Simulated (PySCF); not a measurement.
# Gas-phase XPS of `O=S1(=O)CCC[C@@H]1F`, computed

C4H7FO2S.
Numbering: `[O:1]=[S:2]1(=[O:3])[CH2:4][CH2:5][CH2:6][C@@H:7]1[F:8]`

Computed, not measured: PySCF, delta-SCF UKS SCAN, pcX-2 on the ionised atom, pcseg-1 elsewhere, spin-free X2C. Vertical ΔSCF values, vacuum level as zero.

Question: List the computed XPS lines with their assignment.

Answer: 
```json
{"atom(s)": "O1", "bonded to": "S (double bond)", "level": "O 1s", "binding energy (eV)": "537.64", "2p1/2 (eV)": "–", "above the level's lowest (eV)": "0.00", "count": "1"}
{"atom(s)": "S2", "bonded to": "2 O (double bond) and 2 C", "level": "S 2p3/2", "binding energy (eV)": "173.70", "2p1/2 (eV)": "174.93", "above the level's lowest (eV)": "0.00", "count": "1"}
{"atom(s)": "S2", "bonded to": "2 O (double bond) and 2 C", "level": "S 1s", "binding energy (eV)": "2482.46", "2p1/2 (eV)": "–", "above the level's lowest (eV)": "0.00", "count": "1"}
{"atom(s)": "O3", "bonded to": "S (double bond)", "level": "O 1s", "binding energy (eV)": "537.66", "2p1/2 (eV)": "–", "above the level's lowest (eV)": "+0.02", "count": "1"}
{"atom(s)": "C4", "bonded to": "S, C and 2 H", "level": "C 1s", "binding energy (eV)": "291.67", "2p1/2 (eV)": "–", "above the level's lowest (eV)": "0.00", "count": "1"}
{"atom(s)": "C5", "bonded to": "2 C and 2 H", "level": "C 1s", "binding energy (eV)": "291.76", "2p1/2 (eV)": "–", "above the level's lowest (eV)": "+0.09", "count": "1"}
{"atom(s)": "C6", "bonded to": "2 C and 2 H", "level": "C 1s", "binding energy (eV)": "291.80", "2p1/2 (eV)": "–", "above the level's lowest (eV)": "+0.13", "count": "1"}
{"atom(s)": "C7", "bonded to": "F, S, C and H", "level": "C 1s", "binding energy (eV)": "293.66", "2p1/2 (eV)": "–", "above the level's lowest (eV)": "+1.99", "count": "1"}
{"atom(s)": "F8", "bonded to": "C", "level": "F 1s", "binding energy (eV)": "693.15", "2p1/2 (eV)": "–", "above the level's lowest (eV)": "0.00", "count": "1"}
```

The listed C 1s values span 1.99 eV, from C4 (bonded to S, C and 2 H) to C7 (bonded to F, S, C and H). The values 291.76 and 291.80 eV lie too close for their order to be trusted.

The 2 O 1s values lie within 0.02 eV of each other; Gaussian lines of 0.5 eV full width would blend them into one maximum.

Question: Express the binding energy of C 1s of C4 in atomic units and per mole.

Answer: 291.67 eV = 10.7187 Eh = 28142 kJ/mol.

Question: Which photon wavelength matches the C 1s of C4 threshold?

Answer: λ = hc/E = 12398.42 eV Å / 291.67 eV = 42.508 Å.

Spin–orbit and ligand-field terms were added within each 2p shell after the spin-free SCF. 2p1/2 minus 2p3/2 (ligand field included): S 1.23 eV. Isolated species at its PBE0-D3(BJ)/def2-SVP geometry (one conformer only).

Timing: the PySCF run behind this (15 atoms in its input) needed 2.4 min of wall time on one thread (processor not recorded).
